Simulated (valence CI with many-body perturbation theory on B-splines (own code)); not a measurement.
Results of a calculation; reference values are marked as such.
## Rg LXXIX: what the settings do

Method: valence CI with perturbative core correlation (CI+MBPT): five valence electrons over a frozen Dirac-Fock core [Ar] 3d10, a basis of 6 s, 6 p, 5 d, 3 f, 1 g functions for each j, with the one-electron correlation potential Σ1 (screened to all orders), the two-electron term Σ2, the three-electron term Σ3, Breit, model QED; selected single and double excitations, second order for the rest, scaled by the run's own slope (own B-spline code, finite nucleus).

The last digits are not significant, and no measured levels were compared; by estimate large intervals hold to a few tenths of a per cent, small ones and those within an open d or f shell to about a per cent. Among the levels kept, up to 480 cm⁻¹ of a level comes from second order outside the variational space, and about a tenth of that is noise between levels of different J, which matters for small intervals. The start configuration was taken from a lighter ion of the sequence.

The reference run has the lowest level (4s^2 4p1/2^2 4p3/2) J=3/2 and an ionisation energy of 6436.86 eV. Its largest variational space holds 9999 state functions.

Levels are named by their leading jj configuration (3d3/2^4 stands for four electrons in 3d with j = 3/2), which in mixed levels can hold well under half, so a name can repeat and another be missing. Letters in brackets count levels of one name in rising energy.

Changed runs:
A. scale of Σ1 1 → 0; scale of Σ2 1 → 0; three-electron term on → off
B. correlating orbitals by l 3 3 3 2 1 → 6 1 4 3 2
C. lowest core n in screening and Σ2 1 → 4
D. scale of Σ2 1 → -1 (bad on purpose)

Excitation energies of the reference run in cm⁻¹, and shifts in cm⁻¹:

```tsv
Level	Reference	A	B	D
(4s^2 4p1/2^2 4d3/2) J=3/2	2377610	+6589	-324	+5501
(4s^2 4p1/2^2 4d5/2) J=5/2	3800990	+9171	-286	+15144
(4s^2 4p1/2^2 4f5/2) J=5/2	6332450	+12660	-561	+15498
(4s^2 4p1/2^2 4f7/2) J=7/2	6791680	+10758	-616	+14600
(4s^2 4p1/2 4p3/2^2) J=3/2	7167260	-13940	-283	-12966
(4s^2 4p1/2 4p3/2^2) J=5/2	7238810	-12765	-292	-11305
(4s^2 4p1/2 4p3/2^2) J=1/2	7337170	-11795	-311	-9655
(4s 4p1/2^2 4p3/2^2) J=5/2	8864250	-10287	+393	-9482
(4s 4p1/2^2 4p3/2^2) J=1/2	9082720	-6158	+327	-2336
(4s 4p1/2^2 4p3/2^2) J=3/2	9094420	-3848	+281	+2177
(4s^2 4p1/2 4p3/2 4d3/2) J=5/2 [a]	9523650	-7911	-591	-8299
(4s^2 4p1/2 4p3/2 4d3/2) J=3/2 [a]	9539520	-6895	-577	-6223
Ionisation energy (eV)	6436.86	-2.12	-0.018	-1.64
```

Run C: It gave no result: the setting left no core shell for the response of the core. The program said: "need at least one array to concatenate".

Timing: 5 timed runs behind this (1 unconverged or failed) lasted 32 to 58 s of wall time each (median 56 s), on one thread of Arm Neoverse N1. The hosts were shared, so the times are rough.
